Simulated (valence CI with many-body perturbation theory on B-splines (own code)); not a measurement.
# Rg LXXVIII: electric-dipole lines

Calculated by configuration interaction combined with many-body perturbation theory (CI+MBPT): six valence electrons over a frozen Dirac-Fock core [Ar] 3d10, radial functions for each j: 9 s, 9 p, 8 d, 6 f, 3 g, 1 h, with the one-electron correlation potential Σ1 (screened to all orders), the two-electron term Σ2, the three-electron term Σ3, Breit, model QED; selected single and double excitations, second order for the rest, scaled by the run's own slope (own B-spline code, finite nucleus).

The last digits are not significant, and no measured levels were compared; by estimate large intervals hold to a few tenths of a per cent, small ones and those within an open d or f shell to about a per cent. Among the levels kept, up to 740 cm⁻¹ of a level comes from second order outside the variational space, and about a tenth of that is noise between levels of different J, which matters for small intervals. The start configuration was taken from a lighter ion of the sequence.

Lines 51 to 100 of 184 in falling wavelength, among levels below 9588.0 × 10³ cm⁻¹, chosen from the strongest by gf and those to the six lowest levels. Wavelengths and rates use the calculated energies. Electric multipoles are in the length gauge with retardation, E1 and E2 with the static RPA response of the core. Weak lines are less certain than strong ones. Lines between different terms over intervals too small for the method are left out, as are lines whose strength nearly cancels. The highest levels of a list are the least certain.

Levels are named by their leading jj configuration (3d3/2^4 stands for four electrons in 3d with j = 3/2), which in mixed levels can hold well under half, so a name can repeat and another be missing.

```csv
λ vac (nm),Upper,Lower,A (s⁻¹),S (a.u.) with core polarisation,S without
4.050,(4s^2 4p1/2^2 4d3/2 4d5/2) J=3,(4s^2 4p1/2^2 4p3/2 4d5/2) J=4,3.13e+10,7.19e-03,7.46e-03
4.042,(4s^2 4p1/2^2 4d3/2 4f5/2) J=3,(4s^2 4p1/2^2 4p3/2 4f5/2) J=3,3.18e+10,7.26e-03,7.54e-03
4.034,(4s^2 4p1/2^2 4p3/2 4f5/2) J=3,(4s^2 4p1/2^2 4p3/2 4d5/2) J=3,2.44e+10,5.54e-03,5.74e-03
4.034,(4s^2 4p1/2^2 4d3/2 4f7/2) J=2,(4s^2 4p1/2^2 4p3/2 4f7/2) J=3,4.90e+10,7.94e-03,8.25e-03
4.023,(4s^2 4p1/2^2 4p3/2 4f5/2) J=1,(4s^2 4p1/2^2 4p3/2 4d5/2) J=1,1.45e+10,1.40e-03,1.44e-03
4.023,(4s^2 4p1/2^2 4d3/2 4f5/2) J=2,(4s^2 4p1/2^2 4d3/2 4d5/2) J=1,5.60e+09,8.99e-04,9.30e-04
4.014,(4s^2 4p1/2^2 4d3/2 4d5/2) J=4,(4s^2 4p1/2^2 4p3/2 4d5/2) J=4,8.39e+10,2.41e-02,2.50e-02
4.010,(4s^2 4p1/2^2 4d3/2 4f5/2) J=1,(4s^2 4p1/2^2 4p3/2 4f5/2) J=1,2.91e+10,2.78e-03,2.89e-03
3.999,(4s 4p1/2^2 4p3/2^3) J=2,(4s^2 4p1/2^2 4p3/2 4f5/2) J=2,4.43e+08,6.99e-05,7.36e-05
3.998,(4s^2 4p1/2^2 4d3/2 4d5/2) J=1,(4s^2 4p1/2^2 4p3/2 4d5/2) J=2,6.02e+10,5.69e-03,5.91e-03
3.994,(4s^2 4p1/2^2 4d3/2^2) J=0,(4s^2 4p1/2^2 4p3/2 4d3/2) J=1,1.83e+11,5.76e-03,5.98e-03
3.973,(4s^2 4p1/2^2 4d3/2 4f5/2) J=4,(4s^2 4p1/2^2 4d3/2 4d5/2) J=4,7.07e+10,1.97e-02,2.04e-02
3.971,(4s^2 4p1/2^2 4p3/2 4f5/2) J=2,(4s^2 4p1/2^2 4p3/2 4d5/2) J=3,1.93e+10,2.99e-03,3.10e-03
3.969,(4s^2 4p1/2^2 4d3/2 4f5/2) J=1,(4s^2 4p1/2^2 4p3/2 4f5/2) J=2,7.26e+10,6.72e-03,6.98e-03
3.952,(4s^2 4p1/2^2 4d3/2 4f5/2) J=2,(4s^2 4p1/2^2 4d3/2 4d5/2) J=2,1.45e+10,2.21e-03,2.29e-03
3.938,(4s^2 4p1/2^2 4d3/2 4f5/2) J=4,(4s^2 4p1/2^2 4d3/2 4d5/2) J=3,8.31e+09,2.26e-03,2.34e-03
3.859,(4s^2 4p1/2^2 4d3/2 4f5/2) J=2,(4s^2 4p1/2^2 4d3/2 4d5/2) J=3,2.35e+10,3.33e-03,3.46e-03
3.831,(4s^2 4p1/2^2 4p3/2 4f5/2) J=4,(4s^2 4p1/2^2 4p3/2 4d5/2) J=3,1.56e+08,3.90e-05,4.23e-05
3.822,(4s^2 4p1/2^2 4p3/2 4f5/2) J=3,(4s^2 4p1/2^2 4p3/2 4d5/2) J=2,3.73e+08,7.19e-05,7.32e-05
3.797,(4s^2 4p1/2^2 4d3/2 4f5/2) J=3,(4s^2 4p1/2^2 4d3/2 4d5/2) J=2,1.30e+09,2.46e-04,2.53e-04
3.765,(4s^2 4p1/2^2 4p3/2 4f5/2) J=2,(4s^2 4p1/2^2 4p3/2 4d5/2) J=2,1.32e+10,1.74e-03,1.80e-03
3.742,(4s^2 4p1/2^2 4d3/2 4f5/2) J=3,(4s^2 4p1/2^2 4d3/2 4d5/2) J=4,1.20e+09,2.17e-04,2.26e-04
3.739,(4s^2 4p1/2^2 4d3/2 4f5/2) J=1,(4s^2 4p1/2^2 4d3/2 4d5/2) J=1,2.64e+10,2.05e-03,2.12e-03
3.728,(4s^2 4p1/2^2 4p3/2 4f5/2) J=1,(4s^2 4p1/2^2 4p3/2 4d5/2) J=2,9.66e+09,7.41e-04,7.67e-04
3.711,(4s^2 4p1/2^2 4d3/2 4f5/2) J=3,(4s^2 4p1/2^2 4d3/2 4d5/2) J=3,4.76e+09,8.40e-04,8.68e-04
3.704,(4s 4p1/2^2 4p3/2^3) J=2,(4s^2 4p1/2^2 4d3/2 4d5/2) J=2,1.78e+08,2.23e-05,2.33e-05
3.701,(4s^2 4p1/2^2 4d3/2 4f7/2) J=4,(4s^2 4p1/2^2 4p3/2 4f5/2) J=4,3.33e+09,7.49e-04,7.70e-04
3.678,(4s^2 4p1/2^2 4d3/2 4f5/2) J=1,(4s^2 4p1/2^2 4d3/2 4d5/2) J=2,7.08e+08,5.22e-05,5.35e-05
3.640,(4s^2 4p1/2^2 4d3/2 4f7/2) J=3,(4s^2 4p1/2^2 4p3/2 4f5/2) J=4,7.72e+09,1.29e-03,1.34e-03
3.606,(4s^2 4p1/2^2 4d3/2 4f7/2) J=5,(4s^2 4p1/2^2 4p3/2 4f5/2) J=4,2.71e+10,6.89e-03,7.09e-03
3.544,(4s^2 4p1/2^2 4p3/2 4f5/2) J=4,(4s^2 4p1/2^2 4p3/2 4d5/2) J=4,1.82e+09,3.61e-04,3.68e-04
3.529,(4s^2 4p1/2^2 4d3/2 4f7/2) J=4,(4s^2 4p1/2^2 4p3/2 4f5/2) J=3,2.31e+10,4.52e-03,4.66e-03
3.522,(4s^2 4p1/2^2 4d3/2 4f7/2) J=3,(4s^2 4p1/2^2 4p3/2 4f5/2) J=2,1.20e+10,1.81e-03,1.86e-03
3.473,(4s^2 4p1/2^2 4d3/2 4f7/2) J=3,(4s^2 4p1/2^2 4p3/2 4f5/2) J=3,7.83e+09,1.13e-03,1.17e-03
3.455,(4s^2 4p1/2^2 4d3/2 4f7/2) J=2,(4s^2 4p1/2^2 4p3/2 4f5/2) J=2,8.19e+09,8.33e-04,8.61e-04
3.409,(4s^2 4p1/2^2 4p3/2 4f7/2) J=3,(4s^2 4p1/2^2 4p3/2 4d5/2) J=3,1.19e+11,1.63e-02,1.69e-02
3.408,(4s^2 4p1/2^2 4d3/2 4f7/2) J=2,(4s^2 4p1/2^2 4p3/2 4f5/2) J=3,7.88e+08,7.70e-05,7.98e-05
3.391,(4s^2 4p1/2^2 4p3/2 4f7/2) J=4,(4s^2 4p1/2^2 4p3/2 4d5/2) J=3,3.81e+11,6.60e-02,6.82e-02
3.348,(4s^2 4p1/2^2 4p3/2 4f7/2) J=2,(4s^2 4p1/2^2 4p3/2 4d5/2) J=1,4.76e+11,4.41e-02,4.55e-02
3.307,(4s^2 4p1/2 4p3/2^2 4d3/2) J=3,(4s^2 4p1/2^2 4p3/2 4f5/2) J=4,1.88e+08,2.35e-05,2.42e-05
3.298,(4s^2 4p1/2^2 4d3/2 4f7/2) J=4,(4s^2 4p1/2^2 4d3/2 4d5/2) J=4,6.94e+10,1.11e-02,1.14e-02
3.291,(4s^2 4p1/2^2 4d3/2 4f7/2) J=3,(4s^2 4p1/2^2 4d3/2 4d5/2) J=2,5.00e+11,6.15e-02,6.36e-02
3.284,(4s^2 4p1/2^2 4p3/2 4f7/2) J=2,(4s^2 4p1/2^2 4p3/2 4d5/2) J=3,7.73e+08,6.76e-05,6.98e-05
3.280,(4s^2 4p1/2^2 4d3/2 4f7/2) J=2,(4s^2 4p1/2^2 4d3/2 4d5/2) J=1,5.93e+11,5.16e-02,5.34e-02
3.274,(4s^2 4p1/2^2 4d3/2 4f7/2) J=4,(4s^2 4p1/2^2 4d3/2 4d5/2) J=3,5.75e+11,8.96e-02,9.27e-02
3.268,(4s^2 4p1/2 4p3/2^2 4d3/2) J=2,(4s^2 4p1/2^2 4p3/2 4f5/2) J=2,1.96e+08,1.69e-05,1.77e-05
3.261,(4s^2 4p1/2 4p3/2^2 4d3/2) J=4,(4s^2 4p1/2^2 4p3/2 4f5/2) J=4,2.56e+08,3.95e-05,4.14e-05
3.255,(4s^2 4p1/2^2 4p3/2 4f7/2) J=3,(4s^2 4p1/2^2 4p3/2 4d5/2) J=2,6.54e+11,7.80e-02,8.06e-02
3.249,(4s^2 4p1/2^2 4d3/2 4f7/2) J=3,(4s^2 4p1/2^2 4d3/2 4d5/2) J=4,5.33e+09,6.32e-04,6.55e-04
3.233,(4s^2 4p1/2^2 4d3/2 4f7/2) J=2,(4s^2 4p1/2^2 4d3/2 4d5/2) J=2,1.75e+11,1.46e-02,1.51e-02
```

Cost: the calculation behind this needed 12 min (wall time) on one thread of Intel Xeon at 2.3 GHz. The host was shared with other jobs.
